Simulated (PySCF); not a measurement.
# Where the electron goes

Compound: Ge(NCO)Cl3, CCl3GeNO.
Cartesian coordinates in Å at the PBE0-D3(BJ)/def2-SVP level; atoms count from 1:
```xyz
7
CCl3GeNO angstrom
Ge    -0.017   -0.029   -0.973
N     -0.013    0.193    0.789
C      0.061    0.076    1.981
O      0.125   -0.012    3.139
Cl     1.982   -0.106   -1.684
Cl    -1.009    1.611   -1.881
Cl    -1.036   -1.834   -1.439
```

Computed with TDDFT B3LYP/def2-SVPD, vertical, gas phase, core orbitals frozen in the response in PySCF 2.14.0, density-fitted response routines. Note that the optimisation stopped short of convergence; the values belong to its last geometry. Relativistic effects, spin–orbit coupling among them, are left out although an element past zinc is present.

Kohn–Sham orbitals with the atoms that hold most of them (Löwdin shares over 4%, at most four atoms; ? is withheld):

| orbital | ε (eV) | atoms |
| --- | --- | --- |
| HOMO-3 | -9.86 | Cl6 40%, Cl5 24%, Cl7 15%, Ge1 7% |
| HOMO-2 | -9.49 | Cl6 34%, Cl5 34%, Cl7 32% |
| HOMO-1 | -9.22 | N2 36%, O4 24%, Cl6 13%, C3 12% |
| HOMO | -9.20 | N2 37%, O4 25%, Cl5 12%, C3 12% |
| LUMO | -2.48 | ? |
| LUMO+1 | -0.75 | Ge1 22%, N2 16%, C3 16%, O4 13% |
| LUMO+2 | -0.71 | Ge1 23%, C3 16%, Cl6 16%, N2 15% |

(1) Which atoms hold the LUMO, and with what shares?

(2) The HOMO–LUMO gap is 6.71 eV. Where does the response calculation put the lowest singlet, and from which orbitals?

Results:

(1) Cl7 (bonded to Ge) 23%; Cl5 (bonded to Ge) 23%; Ge1 (bonded to 3 Cl and N) 22%; Cl6 (bonded to Ge) 21%. By element: chlorine 67%, germanium 22%.

(2) S1 is at 5.75 eV (f = 0.0001), 0.97 eV below the gap, made of HOMO→LUMO (96%). Without the coupling terms of the response equations the lowest excitation would equal the gap.

Next come S2 at 5.78 eV (f 0.0045), HOMO-1→LUMO (96%); S3 at 5.88 eV (f 0.0000), HOMO-2→LUMO (99%); S4 at 6.43 eV (f 0.043), HOMO-3→LUMO (81%); S5 at 6.45 eV (f 0.043), HOMO-4→LUMO (79%), HOMO-3→LUMO (8%).

Orbitals of the list HOMO-3 to LUMO+2 that lie within 0.01 eV of each other are written together with a slash and their weights summed (≥ marks a lower bound); for degenerate orbitals outside that list single weights are arbitrary.

Löwdin shares depend on the basis, the more so with diffuse functions.

Time and hardware: the TDDFT B3LYP/def2-SVPD run behind this (7 atoms in its input) took 79 s of wall time on one thread of AMD EPYC, with a peak memory of 0.79 GiB. The host was shared with other jobs, which can slow a run.
